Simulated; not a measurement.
Computed with an electronic-structure code on PBE0-D4/def2-TZVP structures; ΔE is electronic, products minus reactants. CBS: MP2 limit from def2 TZ/QZ plus the TZ coupled-cluster correction, frozen cores. Each species was taken in one conformer, which may not be the lowest.

`S[SiH](S)Cl` + `OB(Cl)CF` → `FC[SiH](S)Cl` + `OB(S)Cl`  (redistribution)

`S[SiH](S)Cl`:

```xyz
7

S     1.796    0.412   -0.826
Si   -0.119   -0.113   -0.088
S    -0.596    1.458    1.251
Cl   -0.160   -1.914    0.901
H     1.640   -0.298   -1.957
H    -1.068   -0.265   -1.210
H    -1.493    0.720    1.930
```

`OB(Cl)CF`:

Cartesian coordinates in Å:
```
O -1.602 -0.476 -0.464
B -0.630 -0.116 0.398
Cl -1.049 -0.016 2.093
C 0.836 0.207 -0.098
F 1.712 0.555 0.907
H -1.324 -0.518 -1.383
H 0.808 1.029 -0.827
H 1.250 -0.665 -0.625
```

`FC[SiH](S)Cl`:

```xyz
9

F    -1.357   -0.741    1.762
C    -0.408    0.132    1.255
Si    0.003   -0.307   -0.533
S     1.432    1.149   -1.134
Cl   -1.712   -0.250   -1.653
H     0.493    0.068    1.875
H    -0.799    1.153    1.326
H     0.553   -1.673   -0.664
H     1.795    0.469   -2.235
```

`OB(S)Cl`:

Z-matrix (Å, degrees):
```
B
S 1 1.800
Cl 1 1.770 2 117.6
O 1 1.348 2 121.5 3 180.0
H 2 1.344 1 94.9 3 -180.0
H 4 0.962 1 113.2 2 -180.0
```

```
       species  SCS-MP2/def2-QZVPP energy (Eh)
 `S[SiH](S)Cl`                     -1546.18122
    `OB(Cl)CF`                      -699.34291
`FC[SiH](S)Cl`                     -1286.79604
     `OB(S)Cl`                      -958.72773
```

Task: Work out ΔE.

Result: ΔE = (-1286.79604) + (-958.72773) − (-1546.18122) − (-699.34291) = 0.00036 Eh = +0.01 eV. CCSD(T)/CBS gives +0.02 eV.

Largest T1 diagnostic among the species: 0.012.

Wall times of runs on species here (6 to 9 atoms): MP2/def2-QZVPP single point (4 runs), 13 to 23 s each on 2 to 4 threads; PBE0-D4/def2-TZVP relaxation (4 runs), 20 to 84 s each on 2 to 4 threads; PBE0-D4/def2-TZVP vibrational analysis (3 runs), 72 s to 2.6 min each on 2 threads. They ran on Arm Neoverse V1 or Arm Neoverse V2 (where recorded). Some hosts were shared with other jobs. The program was a development build.
